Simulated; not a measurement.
Input (CCSD(T)/def2-QZVPPD): A basis named .json is the Basis Set Exchange file of that set.

Input:
```yaml
crystal:
  periodic: [false, false, false]
  atoms:
    - {symbol: Sn, position_ang: [-0.00000000, -0.00000000, -0.25264832]}
    - {symbol: O, position_ang: [0.00000000, 0.00000000, 1.57905201]}
basis:
  gaussian:
    orbitals: def2-QZVPPD.json
magnetization: {spin_polarized: true, initial_magnetization: 2}
correlation: {method: ccsd_t, electrons: outside_noble_gas}
```

End of the output:

```
determinant -7842.10515210 eV, -288.1920487699 hartree, with singles and doubles -7849.91114994 eV, -288.4789138993 hartree
determinant -7841.85829951 eV, -288.1829771045 hartree, with singles and doubles -7849.67507983 eV, -288.4702384827 hartree
determinant -7841.40656793 eV, -288.1663762753 hartree, with singles and doubles -7849.76308646 eV, -288.4734726669 hartree
determinant -7840.25326921 eV, -288.1239933289 hartree, with singles and doubles -7849.06975590 eV, -288.4479932387 hartree
determinant -7838.95025823 eV, -288.0761085585 hartree, with singles and doubles -7847.08471855 eV, -288.3750444617 hartree
determinant -7842.10515210 eV, -288.1920487699 hartree, with singles and doubles -7849.79455664 eV, -288.4746291746 hartree
determinant -7841.85829951 eV, -288.1829771045 hartree, with singles and doubles -7849.55849537 eV, -288.4659540831 hartree
determinant -7841.40656793 eV, -288.1663762753 hartree, with singles and doubles -7849.67343762 eV, -288.4701781327 hartree
10 core orbitals not correlated, not the lowest: weight in the atoms' cores, before any rotation towards them, 0.549 or more for the frozen orbitals, at most 0.447 for the correlated occupied ones
reference -7842.10515210 eV, -288.1920487699 hartree; 6, 4 occupied and 138, 140 virtual orbitals, 969 factors
second order -7.18775089 eV of doubles, -0.00000000 eV of singles
coupled cluster: 1.43 GiB planned
cycle   1  -7.68940412 eV  change    4.2e-7 eV  update   3.0e-6
perturbative correction -0.28647907 eV, -0.0105279115 hartree
Total energy: -7850.08103528 eV, -288.4851570707 hartree
```
